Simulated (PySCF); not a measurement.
C₆H₅O (SMILES Oc1c[c]ccc1), doublet, geometry from GFN2-xTB. Base run: R2SCAN/STO-3G (PySCF).

Here is a job for PySCF.
```python
from pyscf import gto, scf, dft

mol = gto.M(
    atom='''
O    -2.267451    0.049008   -0.044075
C    -0.908781    0.004792   -0.018629
C    -0.287787   -1.249453   -0.087082
C     1.070582   -1.276374   -0.060520
C     1.886388   -0.185690    0.027263
C     1.258750    1.055318    0.094719
C    -0.121378    1.146733    0.071889
H    -2.568753    0.963990    0.009024
H    -0.899647   -2.134512   -0.157271
H     2.961665   -0.263738    0.044608
H     1.856819    1.952416    0.165402
H    -0.597117    2.117824    0.124994
''',
    basis='sto-3g',
    charge=0,
    spin=1,
    verbose=4,
)

mf = dft.UKS(mol)
mf.xc = 'r2scan'
mf.kernel()
mf.analyze()
```

Each row names what was changed in the base input (with any setting that the change needs).

```tsv
change	E (Eh)	HOMO (eV)	dipole (D)	<S^2>	core-seconds (rough)	outcome
base	-302.75409	-3.20	1.86	0.765	10	converged
functional = pbe0; dispersion = d3bjm	-302.58465	-4.18	1.81	0.763	8	converged
functional = m062x	-302.87874	-5.38	1.66	0.764	10	converged
functional = revpbe	-302.82781	-2.95	1.95	0.757	7	converged
functional = bp86	-302.88024	-3.06	1.97	0.756	6	converged
functional = pw91,pw91	-302.75920	-3.04	1.98	0.757	7	converged
functional = b97m_v	-	-	-	-	-	cut at the time limit
functional = b3lyp5	-302.68620	-3.88	1.81	0.759	7	converged
functional = blyp; dispersion = d3bj	-302.74239	-2.84	1.94	0.755	6	converged
functional = hse06	-302.59600	-3.79	1.81	0.763	20	converged
functional = wb97x_v	-	-	-	-	-	cut at the time limit
functional = lda,vwn	-300.20904	-2.93	2.13	0.756	4	converged
functional = m06l	-302.80132	-3.20	1.88	0.764	10	converged
```

Total energies compare only within one method and basis.

Open shells are given as the SCF converged; they aren't shown to be the lowest states, and a large step between rows can be another state.
